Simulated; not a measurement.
Reactions of C₃H₆F₂Ge, SMILES `C=C[CH2][GeH]([F])[F]`.

Gas-phase electronic energies from the program, PBE0-D4/def2-TZVP geometries. CCSD(T)/CBS is the MP2 limit (def2-TZVPP, def2-QZVPP) plus CCSD(T) − MP2 in def2-TZVPP, frozen cores. This one scheme is used for every species. For Ge outer-core shells are correlated without core-valence functions, which leaves a few kJ/mol of doubt a bond. Scalar relativity is left out up to krypton. One conformer a species, not always the lowest.

Order these by ΔE at CCSD(T)/CBS, lowest first. (Best estimate.)
A. `C=C[CH2][GeH]([F])[F]` + CH₃OH → `C[O][GeH]([F])[F]` + `C=CC`
B. `C=C[CH2][GeH]([F])[F]` + `O[SiH3]` → `[F][GeH]([F])[O][SiH3]` + `C=CC`
C. `C=C[CH2][GeH]([F])[F]` + `OB(O)O` → `C=CCOB(O)O` + `[F][GeH2][F]`
D. `C=C[CH2][GeH]([F])[F]` + `CCSC` → `C=CCSCC` + `[CH3][GeH]([F])[F]`

B (-13.7 kcal/mol), A (-10.9 kcal/mol), D (-3.2 kcal/mol), C (+23.4 kcal/mol).

Largest T1 diagnostic: 0.012, for `[F][GeH]([F])[O][SiH3]`.

Wall times of runs on species here: PBE0-D4/def2-TZVP vibrational analysis (9 runs), 22 s to 3.4 min each. They ran on 2 to 4 threads of various AMD EPYC, Arm Neoverse and Intel Xeon processors (where recorded), plus one NVIDIA H100 GPU for 2 of the runs. Some shared hosts and GPUs; development build.
